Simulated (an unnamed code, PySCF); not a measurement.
Gas-phase reaction in SMILES: CCO [ethanol] -> [CH2]CO + H atom (the C-H bond at the site shown breaks; other sites are not compared here)
Each molecule is optimised on its own at B3LYP-D3(BJ)/def2-TZVP (unnamed code), one conformer each, not searched for the lowest.

Quantity: bond dissociation energy (0 K, with B3LYP-D3(BJ) harmonic zero-point energies from PySCF), in kcal/mol. Correlated levels leave the core frozen unless marked. UHF or UKS for open shells. Spin-orbit coupling is left out. No relativistic terms. CBS marks a two-point X^-3 extrapolation of the correlation energy; Hartree-Fock from the larger set. The bracket is a focal-point correction in the basis named.

| level | program | bond dissociation energy (kcal/mol) | minus last row |
|---|---|---|---|
| HF/6-31G* | unnamed code | 75.7 | -25.7 |
| RI-HF/cc-pVQZ | unnamed code | 74.6 | -26.8 |
| SVWN5/def2-TZVPD | unnamed code | 108.3 | 6.9 |
| BLYP-D3(BJ)/def2-TZVPD | unnamed code + dftd3 | 97.0 | -4.4 |
| BLYP-D4/def2-TZVPD | unnamed code + dftd4 | 96.9 | -4.5 |
| TPSS-D3(BJ)/def2-TZVPD | PySCF + dftd3 | 98.3 | -3.1 |
| B3LYP-D3(BJ)/def2-TZVPD | unnamed code + dftd3 | 98.5 | -2.9 |
| PBE0-D3(BJ)/def2-TZVP | unnamed code + dftd3 | 96.8 | -4.6 |
| PBE0/def2-TZVP | unnamed code | 96.5 | -4.9 |
| PBE-QIDH/def2-TZVPD | unnamed code | 97.6 | -3.8 |
| RPA@PBE/cc-pVTZ | unnamed code | 99.4 | -2.0 |
| MP2/6-31G* | unnamed code | 93.2 | -8.2 |
| MP2/cc-pVTZ | unnamed code | 99.7 | -1.7 |
| RI-MP2/CBS(cc-pVTZ,cc-pVQZ) | unnamed code | 101.1 | -0.3 |
| SCS-MP2/6-31G | unnamed code | 90.5 | -10.9 |
| SCS-MP2/6-31G* | unnamed code | 94.0 | -7.4 |
| SCS-MP2/cc-pVDZ | unnamed code | 97.5 | -3.9 |
| CCSD/cc-pVTZ | unnamed code | 99.0 | -2.4 |
| CCSD(T)/6-31G | unnamed code | 90.2 | -11.2 |
| CCSD(T)/cc-pVDZ | unnamed code | 97.0 | -4.4 |
| RI-MP2/CBS(cc-pVTZ,cc-pVQZ)+[CCSD(T)-MP2]/cc-pVTZ | unnamed code | 101.4 | 0.0 |
